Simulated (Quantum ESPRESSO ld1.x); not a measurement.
Q: The mean radii <r> (bohr) of the occupied orbitals of an atom or ion are listed with their occupations. All-electron calculation, Dirac Kohn-Sham, relativistic LDA (MacDonald-Vosko exchange, VWN5 correlation), spin-unpolarised, spherical densities, point nucleus. Program: ld1.x of Quantum ESPRESSO 7.5.

| orbital | occ. | <r> |
|---|---|---|
| 1s1/2 | 2 | 0.01327 |
| 2s1/2 | 2 | 0.05468 |
| 2p1/2 | 2 | 0.04417 |
| 2p3/2 | 4 | 0.05450 |
| 3s1/2 | 2 | 0.1385 |
| 3p1/2 | 2 | 0.1295 |
| 3p3/2 | 4 | 0.1462 |
| 3d3/2 | 4 | 0.1250 |
| 3d5/2 | 3 | 0.1299 |

Name the element and its charge. Open shells, if any, fill j = l - 1/2 first.

A: Z = 94, plutonium, charge +69: Pu69+ in [Ar] 3d7. The 1s radius gives Z: for a bare nucleus <r> = (2 gamma + 1)/(2Z) with gamma = sqrt(1 - (Z/c)^2), 0.01306 bohr for Z = 94, and screening makes it slightly larger (0.01327 here). The occupations add up to 25, and the charge is Z minus that.

Time and hardware: the calculation behind this took 0.86 s on one thread (processor not recorded).
